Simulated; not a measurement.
Values are calculated unless marked as measured or tabulated.
Species: S4+. Configuration: [Ne] 3s1.5 3d0.5 (fractional occupations, a model configuration). Level of theory: Dirac Kohn-Sham, PBE, spin-unpolarised, spherical densities, point nucleus; open shells fill j = l - 1/2 first (a radial shooting solver on a logarithmic mesh with Libxc functionals).

Unscreened Slater integrals over Kohn-Sham orbitals (eV). Large and small components are both included. Empty in this configuration: 3p1/2.

integral,value
"F0(3d3/2,3d3/2)",13.948
"F2(3d3/2,3d3/2)",7.0174
"F0(3d3/2,3s1/2)",15.137
"G2(3d3/2,3s1/2)",7.1531
"F0(3d3/2,2p3/2)",18.443
"F2(3d3/2,2p3/2)",3.1301
"G1(3d3/2,2p3/2)",2.0467
"G3(3d3/2,2p3/2)",1.1526
"F0(3d3/2,2p1/2)",18.446
"G1(3d3/2,2p1/2)",2.0265
"F0(3d3/2,3p1/2)",14.678
"G1(3d3/2,3p1/2)",9.1940
"F0(3s1/2,3s1/2)",16.723
"F0(3s1/2,2p3/2)",22.056
"G1(3s1/2,2p3/2)",1.8504
"F0(3s1/2,2p1/2)",22.069
"G1(3s1/2,2p1/2)",1.8498
"F0(3s1/2,3p1/2)",16.133
"G1(3s1/2,3p1/2)",10.836
"F0(2p3/2,2p3/2)",56.765
"F2(2p3/2,2p3/2)",26.296
"F0(2p3/2,2p1/2)",56.912
"G2(2p3/2,2p1/2)",26.309
"F0(2p3/2,3p1/2)",21.017
"G2(2p3/2,3p1/2)",1.7129
"F0(2p1/2,2p1/2)",57.061
"F0(2p1/2,3p1/2)",21.030
"G0(2p1/2,3p1/2)",1.7071
"F0(3p1/2,3p1/2)",15.611

The calculation behind this took 0.11 s on one thread (processor not recorded).
